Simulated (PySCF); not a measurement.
C₃H₂F₂O, SMILES FC1(F)C=CO1.

The structure is a stationary point at B3LYP-D3(BJ)/def2-SVP.

These are PBE/def2-TZVP (PySCF) values and carry that method's errors.

Symmetry labels are those of the subgroup Cs that the program uses (full group Cs).

Q: List the valence orbital energies around the gap with their symmetry. (Estimate from the structure and the level; the computed values follow.)

A: 
```csv
orbital,symmetry,energy (eV)
HOMO−7,A',-11.85
HOMO−6,A",-10.68
HOMO−5,A',-10.46
HOMO−4,A",-10.32
HOMO−3,A',-9.69
HOMO−2,A",-9.43
HOMO−1,A',-8.54
HOMO,A",-6.10
LUMO,A",-1.70
LUMO+1,A',0.95
LUMO+2,A',1.29
LUMO+3,A',1.54
```
